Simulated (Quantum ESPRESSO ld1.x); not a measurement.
Species: the uranium ion U2+. Configuration: [Rn] 5f4.

All-electron calculation, Dirac Kohn-Sham, relativistic LDA (MacDonald-Vosko exchange, VWN5 correlation), spin-unpolarised, spherical densities, point nucleus; open shells are shared between the two j in proportion to 2j + 1. Program: ld1.x of Quantum ESPRESSO 7.5.

Energy parts (hartree):
total: -28000.47
kinetic: 34198.13
electron-nucleus: -72227.76
Hartree: 10425.08
exchange-correlation: -395.92

Orbitals (lengths in bohr, moments of r in powers of bohr; r(90%) holds 90 % of the orbital's charge):
1s1/2: occ. 2; eigenvalue (hartree) -4223.76; r(90%) 0.0254; small-component weight 1.27e-01
2s1/2: occ. 2; eigenvalue (hartree) -789.819; r(90%) 0.0898; small-component weight 2.99e-02
2p1/2: occ. 2; eigenvalue (hartree) -761.706; r(90%) 0.0778; small-component weight 2.99e-02
2p3/2: occ. 4; eigenvalue (hartree) -623.177; r(90%) 0.0913; small-component weight 2.54e-02
3s1/2: occ. 2; eigenvalue (hartree) -199.746; r(90%) 0.218; small-component weight 1.03e-02
3p1/2: occ. 2; eigenvalue (hartree) -186.981; r(90%) 0.210; small-component weight 1.02e-02
3p3/2: occ. 4; eigenvalue (hartree) -155.017; r(90%) 0.235; small-component weight 8.85e-03
3d3/2: occ. 4; eigenvalue (hartree) -134.859; r(90%) 0.210; small-component weight 8.75e-03
3d5/2: occ. 6; eigenvalue (hartree) -128.334; r(90%) 0.217; small-component weight 8.41e-03
4s1/2: occ. 2; eigenvalue (hartree) -51.1069; r(90%) 0.460; small-component weight 3.72e-03
4p1/2: occ. 2; eigenvalue (hartree) -45.3552; r(90%) 0.463; small-component weight 3.62e-03
4p3/2: occ. 4; eigenvalue (hartree) -37.0070; r(90%) 0.514; small-component weight 3.09e-03
4d3/2: occ. 4; eigenvalue (hartree) -27.8475; r(90%) 0.522; small-component weight 2.89e-03
4d5/2: occ. 6; eigenvalue (hartree) -26.3037; r(90%) 0.537; small-component weight 2.76e-03
4f5/2: occ. 6; eigenvalue (hartree) -14.2065; r(90%) 0.546; small-component weight 2.43e-03
4f7/2: occ. 8; eigenvalue (hartree) -13.8025; r(90%) 0.554; small-component weight 2.37e-03
5s1/2: occ. 2; eigenvalue (hartree) -11.6152; r(90%) 0.945; small-component weight 1.20e-03
5p1/2: occ. 2; eigenvalue (hartree) -9.37856; r(90%) 0.992; small-component weight 1.11e-03
5p3/2: occ. 4; eigenvalue (hartree) -7.39286; r(90%) 1.11; small-component weight 9.23e-04
5d3/2: occ. 4; eigenvalue (hartree) -4.12668; r(90%) 1.27; small-component weight 7.30e-04
5d5/2: occ. 6; eigenvalue (hartree) -3.83226; r(90%) 1.31; small-component weight 6.89e-04
6s1/2: occ. 2; eigenvalue (hartree) -2.12641; r(90%) 2.12; small-component weight 2.84e-04
6p1/2: occ. 2; eigenvalue (hartree) -1.49123; r(90%) 2.41; small-component weight 2.24e-04
6p3/2: occ. 4; eigenvalue (hartree) -1.17794; r(90%) 2.76; small-component weight 1.71e-04
5f5/2: occ. 1.71429; eigenvalue (hartree) -0.51544; r(90%) 2.50; small-component weight 2.80e-04
5f7/2: occ. 2.28571; eigenvalue (hartree) -0.48677; r(90%) 2.60; small-component weight 2.65e-04

The highest occupied level is 5f7/2 at -13.246 eV. The density falls to 0.001 e/bohr^3 at r = 3.86 bohr. Summed over all electrons, <r^2> = 58.50 bohr^2, which gives a Langevin (diamagnetic) susceptibility term of -46.3 x 10^-6 cm^3/mol.

The calculation behind this took 1.4 s of wall time on one thread (processor not recorded).
